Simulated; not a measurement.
`C=NB(C)[SiH3]` + `C#CBO` → `CB(O)[SiH3]` + `C#CBN=C`  (redistribution)

Calculated with an electronic-structure code (gas phase, PBE0-D4/def2-TZVP geometries, no zero-point term in ΔE). CCSD(T)/CBS adds triple-zeta CCSD(T) − MP2 to the extrapolated MP2 energy (def2 sets, frozen cores). DFT in def2-TZVPP. One conformer a species, not always the lowest.

```json
{"level": "PBE-D4", "ΔE (kcal/mol)": "3.9", "difference from CCSD(T)/CBS": "0.3"}
{"level": "ωB97X-V", "ΔE (kcal/mol)": "2.9", "difference from CCSD(T)/CBS": "-0.7"}
{"level": "ωB97M-V", "ΔE (kcal/mol)": "3.2", "difference from CCSD(T)/CBS": "-0.4"}
{"level": "B2PLYP", "ΔE (kcal/mol)": "3.6", "difference from CCSD(T)/CBS": "0.0"}
{"level": "r2SCAN", "ΔE (kcal/mol)": "3.9", "difference from CCSD(T)/CBS": "0.3"}
{"level": "PBE0", "ΔE (kcal/mol)": "3.4", "difference from CCSD(T)/CBS": "-0.2"}
{"level": "SCS-MP2/def2-TZVPP", "ΔE (kcal/mol)": "3.7", "difference from CCSD(T)/CBS": "0.1"}
{"level": "CCSD/def2-TZVPP", "ΔE (kcal/mol)": "3.3", "difference from CCSD(T)/CBS": "-0.3"}
{"level": "HF/def2-QZVPP", "ΔE (kcal/mol)": "2.7", "difference from CCSD(T)/CBS": "-0.9"}
{"level": "SCS-MP2/def2-QZVPP", "ΔE (kcal/mol)": "3.7", "difference from CCSD(T)/CBS": "0.1"}
{"level": "CCSD(T)/CBS", "ΔE (kcal/mol)": "3.6", "difference from CCSD(T)/CBS": "0"}
```

Largest T1 diagnostic among the species: 0.016.

In def2-TZVPP, CCSD(T) changes the Hartree–Fock value by +0.9 kcal/mol (the triples alone add +0.3 kcal/mol) and MP2 changes it by +1.4 kcal/mol.

CCSD(T)/CBS has its own doubt, a few kJ/mol and more with outer-core shells, so smaller differences from it don't rank the levels.

Wall-clock times of runs on species here (7 to 13 atoms): PBE-D4/def2-TZVPP single point (4 runs), 1.6 to 4 s each on 2 to 4 threads; B97M-V/def2-TZVPP single point (3 runs), 6.5 to 13 s each on 2 threads; MP2/def2-QZVPP single point (4 runs), 11 to 42 s each on 2 to 4 threads; PBE0-D4/def2-TZVP vibrational analysis (3 runs), 57 s to 3.9 min each on 2 threads. They ran on various Arm Neoverse and Intel Xeon processors. The hosts were shared, so the times are rough. The program was a development build.
